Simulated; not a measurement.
The numbers below are computed, except where a source is named.
Problem. These are the eigenvalues of the occupied orbitals of an atom or ion with whole-number occupations (hartree). Level of theory: non-relativistic Kohn-Sham, PBE, spin-polarised, spherical densities, point nucleus (a radial shooting solver on a logarithmic mesh with Libxc functionals).

| orbital | eigenvalue |
|---|---|
| 1s down | -4357.825 |
| 1s up | -4357.825 |
| 2s up | -814.8165 |
| 2s down | -814.8005 |
| 2p up | -792.1986 |
| 2p down | -792.1895 |
| 3s up | -251.9526 |
| 3s down | -251.7226 |
| 3p up | -240.7795 |
| 3p down | -240.5720 |
| 3d up | -219.9677 |
| 3d down | -219.8207 |
| 4s up | -103.9689 |
| 4s down | -103.7708 |
| 4p up | -98.66094 |
| 4p down | -98.45995 |
| 4d up | -88.81872 |
| 4d down | -88.60509 |
| 4f up | -75.38556 |
| 4f down | -75.12650 |

Which element is it, and in what charge state? The configuration may be excited. Open shells, if any, are filled with parallel spins first.

Solution. Z = 99, einsteinium, charge +42: Es42+ in [Kr] 4d10 4f11. The list shows which subshells hold electrons but not how many an open one holds; the 1s level, -4357.8 hartree, gives Z - s = 93.4 by -(Z - s)^2/2, which with screening narrows Z to a few neighbours, and the depths of the outer levels then fix element, charge and occupations together.

Timing: the run behind this took 0.22 s on one thread (processor not recorded).
